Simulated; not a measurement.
Consider the formal exchange of groups at a B–O bond: `CB(O)[SeH]` + `O=[CH][GeH3]` → `C[B]([GeH3])[SeH]` + `O=CO`.

Computed with an electronic-structure code on PBE0-D4/def2-TZVP structures; ΔE is electronic, products minus reactants. CBS: MP2 limit from def2 TZ/QZ plus the TZ coupled-cluster correction, frozen cores. This one scheme is used for every species. DFT in def2-TZVPP. B3LYP here is the variant with VWN-RPA as its local correlation; programs differ in this. For Ge, Se outer-core shells are correlated without core-valence functions, which leaves a few kJ/mol of doubt a bond. Scalar relativity is left out up to krypton. Each species was taken in one conformer, which may not be the lowest.

`CB(O)[SeH]`:

Cartesian coordinates in Å:
```
C -0.771 0.762 -0.527
B 0.243 -0.248 0.116
O 0.493 -0.298 1.450
Se 1.204 -1.502 -1.034
H -1.773 0.613 -0.107
H -0.852 0.678 -1.611
H -0.482 1.793 -0.293
H -0.014 0.346 1.951
H 1.951 -2.144 0.054
```

`O=[CH][GeH3]`:

Z-matrix (Å, degrees):
```
Ge
C 1 2.006
H 1 1.538 2 108.4
H 1 1.538 2 108.5 3 117.7
H 1 1.531 2 109.1 3 -121.1
O 2 1.199 1 123.0 3 121.0
H 2 1.116 1 117.1 3 -59.0
```

`C[B]([GeH3])[SeH]`:

Cartesian coordinates in Å:
```
C 0.905 -0.787 -0.901
B -0.222 -0.352 0.085
Ge -0.405 1.610 0.718
Se -1.529 -1.551 0.800
H 1.885 -0.533 -0.479
H 0.832 -0.204 -1.826
H 0.907 -1.847 -1.162
H -1.578 1.831 1.691
H -0.612 2.548 -0.488
H 0.885 2.070 1.426
H -1.069 -2.785 0.135
```

`O=CO`:

Cartesian coordinates in Å:
```
O -0.751 0.161 1.093
C -0.375 0.180 -0.040
O 0.800 -0.289 -0.468
H -0.943 0.587 -0.888
H 1.269 -0.638 0.304
```

| level | ΔE (kJ/mol) | difference from CCSD(T)/CBS |
| --- | --- | --- |
| PBE-D4 | 43.3 | -13.2 |
| r2SCAN-D4 | 49.2 | -7.3 |
| PBE0-D4 | 45.2 | -11.3 |
| B3LYP-D4 | 57.7 | 1.2 |
| ωB97X-V | 54.2 | -2.3 |
| ωB97M-V | 58.9 | 2.4 |
| B2PLYP | 59.5 | 3.0 |
| PBE | 45.9 | -10.6 |
| r2SCAN | 49.9 | -6.6 |
| PBE0 | 47.7 | -8.8 |
| B3LYP | 61.9 | 5.4 |
| HF/def2-TZVPP | 68.2 | 11.7 |
| MP2/def2-TZVPP | 54.7 | -1.8 |
| SCS-MP2/def2-TZVPP | 60.3 | 3.8 |
| CCSD/def2-TZVPP | 59.4 | 2.9 |
| CCSD(T)/def2-TZVPP | 56.2 | -0.3 |
| HF/def2-QZVPP | 70.3 | 13.8 |
| MP2/def2-QZVPP | 55.5 | -1.0 |
| SCS-MP2/def2-QZVPP | 61.7 | 5.2 |
| HF/CBS(def2) | 70.6 | 14.1 |
| MP2/CBS(def2) | 54.9 | -1.6 |
| CCSD/CBS(def2) | 59.7 | 3.2 |
| CCSD(T)/CBS | 56.5 | 0 |

Largest T1 diagnostic among the species: 0.016.

The D4 term adds −4.2 kJ/mol with B3LYP and −2.4 kJ/mol with PBE0; it sums over pairs of atoms, weighted by their polarisabilities, and B3LYP, whose exchange is more repulsive, gets the larger term. In def2-TZVPP, CCSD(T) changes the Hartree–Fock value by −12.0 kJ/mol (the triples alone add −3.3 kJ/mol) and MP2 changes it by −13.5 kJ/mol.

CCSD(T)/CBS has its own doubt, a few kJ/mol and more with outer-core shells, so smaller differences from it don't rank the levels.

Wall-clock times of runs on species here (5 to 11 atoms): PBE-D4/def2-TZVPP single point (4 runs), 1.4 to 3.2 s each on 2 to 4 threads; B3LYP-D4/def2-TZVPP single point (4 runs), 2 to 7 s each on 2 to 4 threads; B97M-V/def2-TZVPP single point (3 runs), 3.7 to 7.5 s each on 2 to 4 threads; MP2/def2-QZVPP single point (3 runs), 16 to 36 s each on 2 to 4 threads; CCSD(T)/def2-TZVPP single point (4 runs), 11 s to 5.5 min each on 2 to 4 threads; CCSD(T)/def2-QZVPP single point, 8 min on 2 threads. They ran on various AMD EPYC, Arm Neoverse and Intel Xeon processors. The hosts were shared with other jobs. The program was a development build.
